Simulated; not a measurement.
Consider the formal exchange of groups at the Si–Si bond: `CS[SiH2][SiH3]` + `N[SiH3]` → `CS[SiH2][SiH2]N` + SiH₄.

Calculated with an electronic-structure code (gas phase, PBE0-D4/def2-TZVP geometries, no zero-point term in ΔE). CBS: MP2 limit from def2 TZ/QZ plus the TZ coupled-cluster correction, frozen cores. This one scheme is used for every species. DFT in def2-TZVPP. Each species was taken in one conformer, which may not be the lowest.

**Question.** Is it downhill or uphill in electronic energy at CCSD(T)/CBS, and by how much? (Best estimate.)

**Answer.** The calculation gave: Nearly level: ΔE = 0.00 eV.

**Question.** What do these levels give: PBE-D4, r2SCAN-D4, PBE0-D4, HF/def2-QZVPP, SCS-MP2/def2-QZVPP, HF/CBS(def2)? (Best estimate.)

**Answer.** The program gave: PBE-D4 -0.02, r2SCAN-D4 0.00, PBE0-D4 -0.01, HF/def2-QZVPP 0.10, SCS-MP2/def2-QZVPP 0.02, HF/CBS(def2) 0.10 eV.

Largest T1 diagnostic among the species: 0.012.

The D4 term adds −0.08 eV with B3LYP and −0.05 eV with PBE0; it sums over pairs of atoms, weighted by their polarisabilities, and B3LYP, whose exchange is more repulsive, gets the larger term. In def2-TZVPP, CCSD(T) changes the Hartree–Fock value by −0.08 eV (the triples alone add −0.01 eV) and MP2 changes it by −0.09 eV.

B3LYP here is the variant with VWN-RPA as its local correlation; programs differ in this.

Wall times of runs on species here (5 to 14 atoms): PBE0-D4/def2-TZVPP single point (4 runs), 0.45 to 3.6 s each on 2 to 4 threads, plus one NVIDIA H100 GPU for one of the runs; CCSD(T)/def2-QZVPP single point (2 runs), 12 to 49 s each on 2 to 4 threads. They ran on various AMD EPYC and Arm Neoverse processors (where recorded). Some hosts and some GPUs were shared with other jobs. The program was a development build.
